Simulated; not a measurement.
The numbers below are computed, except where a source is named.
Ionisation ladder of vanadium, from V I to V XXII. Each ion is in the ground configuration listed by NIST, and IE = E(next ion) - E(this ion). Level of theory: scalar-relativistic Kohn-Sham, exchange-only LDA, spin-polarised, spherical densities, point nucleus; open shells are filled with parallel spins first (a radial shooting solver on a logarithmic mesh with Libxc functionals).

species,configuration,"IE, Delta-SCF (eV)",-e(HOMO) (eV),HOMO,<r> HOMO (bohr),"IE, NIST (eV)",kind,error (eV)
V I,[Ar] 3d3 4s2,5.304,3.380,4s down,3.63,6.746,exp.,-1.443
V II,[Ar] 3d4,14.982,9.216,3d up,1.55,14.63,exp.,+0.348
V III,[Ar] 3d3,28.759,21.348,3d up,1.32,29.311,exp.,-0.552
V IV,[Ar] 3d2,45.298,36.624,3d up,1.18,46.709,exp.,-1.411
V V,[Ar] 3d1,64.040,54.337,3d up,1.08,65.282,exp.,-1.241
V VI,[Ar],126.36,115.49,3p,0.945,128.13,exp.,-1.8
V VII,[Ne] 3s2 3p5,148.55,137.38,3p down,0.920,150.7,semi-emp.,-2.2
V VIII,[Ne] 3s2 3p4,171.08,159.82,3p down,0.896,173.6,semi-emp.,-2.5
V IX,[Ne] 3s2 3p3,202.75,190.29,3p up,0.868,206.0,semi-emp.,-3.3
V X,[Ne] 3s2 3p2,228.05,215.35,3p up,0.848,230.5,semi-emp.,-2.4
V XI,[Ne] 3s2 3p1,253.59,240.85,3p up,0.829,254.8,semi-emp.,-1.2
V XII,[Ne] 3s2,305.84,294.19,3s,0.811,308.5,semi-emp.,-2.7
V XIII,[Ne] 3s1,336.07,324.05,3s up,0.796,336.27,semi-emp.,-0.2
V XIV,[Ne],894.91,855.46,2p,0.269,896.0,exp.,-1.1
V XV,[He] 2s2 2p5,974.81,934.82,2p down,0.263,977,semi-emp.,-2.4
V XVI,[He] 2s2 2p4,1054.8,1015.1,2p down,0.258,1063,semi-emp.,-8.1
V XVII,[He] 2s2 2p3,1168.6,1124.6,2p up,0.251,1165,semi-emp.,+3.4
V XVIII,[He] 2s2 2p2,1257.5,1213.0,2p up,0.246,1259,semi-emp.,-1.4
V XIX,[He] 2s2 2p1,1346.2,1302.2,2p up,0.241,1354.2,semi-emp.,-8.0
V XX,[He] 2s2,1477.3,1444.4,2s,0.277,1486.7,semi-emp.,-9.4
V XXI,[He] 2s1,1566.6,1532.8,2s up,0.274,1569.7,theory,-3.1
V XXII,[He],6829.6,6692.6,1s,0.0659,6851.3,theory,-21.7

Reference values: NIST Atomic Spectra Database (exp. = measured, semi-emp. = semi-empirical, theory = theoretical value adopted there). Errors are taken from the NIST values before rounding. The ionisation energy per charge of the ion left behind rises most, in proportion, at V XXII ([He]), from 74.599 to 310.44 eV. Against the entries that are not theoretical the mean signed error is -1.8 % and the largest -21.4 %. Open shells are spherical and high-spin; term and fine-structure splittings are not resolved.

Time and hardware: 23 timed runs behind this took 0.02 to 0.14 s of wall time each (median 0.09 s), on one thread (processor not recorded).
